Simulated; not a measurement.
Computed with an electronic-structure code on PBE0-D4/def2-TZVP structures; ΔE is electronic, products minus reactants. CBS: MP2 limit from def2 TZ/QZ plus the TZ coupled-cluster correction, frozen cores. DFT in def2-TZVPP. HSE06 is defined as in plane-wave codes. One conformer a species, not always the lowest.

Reaction (substitution at a C–B bond): `COB(C)F` + `NB(N)O` → `COB(N)N` + `COBF`

| level | ΔE (kJ/mol) |
| --- | --- |
| HSE06-D4 | 99.2 |
| MP2/CBS(def2) | 103.3 |

Q: What does CCSD(T)/CBS give? (Best estimate.)

A: The calculation gave: +99.0 kJ/mol. The listed levels differ from it by 0.2, 4.3 kJ/mol.

Largest T1 diagnostic among the species: 0.013.

From BLYP to BHLYP (50 % exact exchange), in def2-TZVPP and without D4, ΔE moves by +4.5 kJ/mol. Leaving LDA and LC-ωPBE aside and taking each functional with its dispersion term where it has one, the values, not all of them listed here, spread over 13.1 kJ/mol, from BLYP-D4 to B97M-V. LDA lies +3.2 kJ/mol from PBE without D4. In def2-TZVPP, CCSD(T) changes the Hartree–Fock value by +8.6 kJ/mol (the triples alone add −0.1 kJ/mol) and MP2 changes it by +12.9 kJ/mol.

CCSD(T)/CBS has its own doubt, a few kJ/mol and more with outer-core shells, so smaller differences from it don't rank the levels.

Wall-clock times of runs on species here (8 to 12 atoms): LC-wPBE/def2-TZVPP single point, 1.9 s on 4 threads; PBE0-D4/def2-TZVP vibrational analysis (4 runs), 1.7 to 2.1 min each on 2 to 4 threads. They ran on Arm Neoverse V1 or Arm Neoverse V2 (where recorded). Some hosts were shared, so the times are rough. The program was a development build.
